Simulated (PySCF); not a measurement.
Computed with PBE-D3(BJ)/def2-TZVP // B3LYP-D3(BJ)/def2-SVP (PySCF). Isolated molecules, 0 K electronic values unless said otherwise. One relaxed conformer stands for a flexible species; it need not be the lowest. 

Reference species: [Al(H)3(pyridine)] (neutral, multiplicity 1).

The HOMO–LUMO gap comes out as 2.82 eV and the LUMO comes out as -3.06 eV.

Changed species: [Al(H)3(CH3CN)] (adduct with CH3CN; the reference has adduct with pyridine).

Problem. What does the change do to the HOMO–LUMO gap and LUMO?

Solution. the HOMO–LUMO gap rises by 1.22 eV, to 4.04 eV; the LUMO rises by 1.14 eV, to -1.92 eV.
